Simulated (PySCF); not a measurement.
C4H7BFN, SMILES C(C1B(CN=1)F)C.

Geometry optimised at r2SCAN-D4/def2-SVP. The structure was generated by enumeration, and PubChem lists no compound with its InChIKey, so it may never have been made. One conformer was computed; it need not be the lowest.

Two levels are set side by side: PBE/def2-TZVP (PySCF) and ωB97X/def2-TZVP (PySCF). Same geometry, gas phase. Differences are taken from unrounded values.

```tsv
quantity	ωB97X
orbital gap (eV)	10.85
highest occupied level (eV)	-9.80
lowest empty level (eV)	1.06
dipole moment (D)	1.47
mean polarisability (bohr³)	65.5
```

Task: What does PBE give, and how far is it from ωB97X? (The exact figures need the calculation; the answer reports its results.)

Result: 
| quantity | PBE | PBE minus ωB97X |
|---|---|---|
| orbital gap (eV) | 3.73 | -7.12 |
| highest occupied level (eV) | -6.05 | 3.74 |
| lowest empty level (eV) | -2.32 | -3.38 |
| dipole moment (D) | 1.41 | -0.06 |
| mean polarisability (bohr³) | 69.4 | 3.9 |

PBE's occupied levels lie high since its potential decays too fast outside the molecule; exact exchange lowers them and widens the gap. PBE's more diffuse valence density responds more strongly to a field. Differences between two approximate levels are no errors against the true value.

Rough cost on one machine, each run with all the roots and properties that it gave: ωB97X against PBE within a factor of 2.
